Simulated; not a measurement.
`O[SiH](O)Br` + `CN[SiH2]F` → `CN([SiH2]F)[SiH](O)O` + HBr  (ligand exchange at the Si–Br bond)

Calculated with an electronic-structure code (gas phase, PBE0-D4/def2-TZVP geometries, no zero-point term in ΔE). CCSD(T)/CBS adds triple-zeta CCSD(T) − MP2 to the extrapolated MP2 energy (def2 sets, frozen cores). Functionals use def2-TZVPP. For Br outer-core shells are correlated without core-valence functions, which leaves a few kJ/mol of doubt a bond. Scalar relativity is left out up to krypton. Each species was taken in one conformer, which may not be the lowest.

Task: Is it downhill or uphill in electronic energy at CCSD(T)/CBS, and by how much? (An estimate is asked.)

Result: Computed: Uphill: ΔE = +33.7 kJ/mol.

Task: What do these levels give: ωB97M-V, r2SCAN, PBE0, SCS-MP2/def2-TZVPP, MP2/def2-QZVPP, MP2/CBS(def2)? (An estimate is asked.)

Result: Computed: ωB97M-V 33.1, r2SCAN 38.9, PBE0 45.5, SCS-MP2/def2-TZVPP 31.9, MP2/def2-QZVPP 35.2, MP2/CBS(def2) 38.3 kJ/mol.

Largest T1 diagnostic among the species: 0.012.

The D4 term adds −12.0 kJ/mol with B3LYP and −7.0 kJ/mol with PBE0; it sums over pairs of atoms, weighted by their polarisabilities, and B3LYP, whose exchange is more repulsive, gets the larger term. In def2-TZVPP, CCSD(T) changes the Hartree–Fock value by −19.2 kJ/mol (the triples alone add −2.2 kJ/mol) and MP2 changes it by −14.6 kJ/mol.

B3LYP here is the variant with VWN-RPA as its local correlation; programs differ in this.

Wall times of runs on species here (2 to 15 atoms): PBE0-D4/def2-TZVPP single point (4 runs), 0.5 to 15 s each on 2 threads, plus one NVIDIA H100 GPU for one of the runs; PBE0-D4/def2-TZVP vibrational analysis (3 runs), 3.5 s to 3.2 min each on 2 threads. The processor was AMD EPYC 7R13 (where recorded). Some hosts and some GPUs were shared, so the times are rough. The program was a development build.
